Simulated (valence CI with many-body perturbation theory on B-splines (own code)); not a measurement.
Values are calculated unless marked as measured or tabulated.
# Sensitivity of CI+MBPT for Ds⁷¹⁺

Level of theory: configuration interaction combined with many-body perturbation theory (CI+MBPT): three valence electrons over a frozen Dirac-Fock core [Kr], a basis of 6 s, 6 p, 5 d, 5 f, 1 g functions for each j, with the one-electron correlation potential Σ1 (screened to all orders), the two-electron term Σ2, the three-electron term Σ3, Breit, model QED; selected single and double excitations, second order for the rest, scaled by the run's own slope (own B-spline code, finite nucleus).

The last digits are not significant, and no measured levels were compared; by estimate large intervals hold to a few tenths of a per cent, small ones and those within an open d or f shell to about a per cent. The list stops below the first excitations out of the core. Only levels of the ground parity were solved; by the run's estimate the other parity begins above the list, which can be wrong where configurations are misplaced.

The reference run has the lowest level (4d3/2^3) J=3/2 and an ionisation energy of 5399.03 eV. Its largest variational space holds 2162 state functions.

Levels are named by their leading jj configuration (3d3/2^4 stands for four electrons in 3d with j = 3/2), which in mixed levels can hold well under half, so a name can repeat and another be missing. Letters in brackets count levels of one name in rising energy.

Changed runs:
A. core polarisation of operators on → off
B. scale of Σ1 1 → 0; scale of Σ2 1 → 0; three-electron term on → off
C. QED terms on → off
D. start configuration 4d3 → 5d3 (bad on purpose)

Excitation energies of the reference run in cm⁻¹, and shifts in cm⁻¹:

```json
{"Level": "(4d3/2^2 4d5/2) J=5/2 [a]", "Reference": "1131660", "A": "0", "B": "-4115", "C": "-2441"}
{"Level": "(4d3/2^2 4d5/2) J=3/2", "Reference": "1160620", "A": "0", "B": "-3910", "C": "-2436"}
{"Level": "(4d3/2^2 4d5/2) J=9/2", "Reference": "1187630", "A": "0", "B": "-922", "C": "-2440"}
{"Level": "(4d3/2^2 4d5/2) J=7/2", "Reference": "1192270", "A": "0", "B": "-1444", "C": "-2445"}
{"Level": "(4d3/2^2 4d5/2) J=1/2", "Reference": "1192270", "A": "0", "B": "-3453", "C": "-2438"}
{"Level": "(4d3/2^2 4d5/2) J=5/2 [b]", "Reference": "1328470", "A": "0", "B": "-264", "C": "-2452"}
{"Level": "Ionisation energy (eV)", "Reference": "5399.03", "A": "0", "B": "-5.49", "C": "-0.30"}
```

No effect on these energies: A.

Run D: It gave no result: the start configuration must fill the lowest shells above the core. The program said: "5d is not the lowest shell of its kind above the core".

Run times: 4 of the runs behind this took 21 to 24 s of wall time each, on one thread of Intel Xeon 6975P-C (Granite Rapids). The hosts were shared, so the times are rough.
